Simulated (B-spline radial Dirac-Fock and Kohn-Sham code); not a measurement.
## Scattering functions of Md⁺

System: the Md⁺ ion in the configuration [Rn] 5f13 6d1 (an excited configuration).

Method: configuration-average Dirac-Fock orbitals. Computed with a B-spline atomic structure program. f₀ is the Fourier transform of the spherical electron density, S the Waller-Hartree incoherent function, and s = sin θ/λ. The electron scattering factor follows from the Mott-Bethe formula f_e = 0.023934 Å⁻¹·(Z − f₀)/s².

```tsv
s (Å⁻¹)	f₀	S	f_e (Å)
0	100.000	0.000	–
0.05	98.846	1.383	20.619
0.1	95.798	4.465	12.451
0.15	91.592	7.943	10.008
0.2	86.798	11.258	8.498
0.25	81.832	14.264	7.340
0.3	76.988	17.034	6.386
0.35	72.445	19.662	5.579
0.4	68.281	22.176	4.894
0.45	64.508	24.573	4.313
0.5	61.101	26.853	3.820
0.6	55.229	31.108	3.043
0.7	50.359	35.026	2.474
0.8	46.252	38.632	2.047
0.9	42.739	41.955	1.722
1	39.691	45.042	1.467
1.1	37.004	47.926	1.266
1.2	34.592	50.601	1.104
1.4	30.350	55.253	0.863
1.6	26.667	58.999	0.695
1.8	23.464	62.084	0.573
2	20.756	64.768	0.480
2.5	16.105	70.579	0.325
3	13.592	75.496	0.232
3.5	11.912	79.467	0.174
4	10.402	82.524	0.136
5	7.729	86.772	0.089
6	5.992	89.671	0.063
```

f₀ starts at the number of electrons, 100, and has fallen to half at s ≈ 0.71 Å⁻¹. The sum of ⟨r²⟩ over the electrons is 65.03 bohr². For an ion f_e diverges as s goes to zero, because of the net charge.
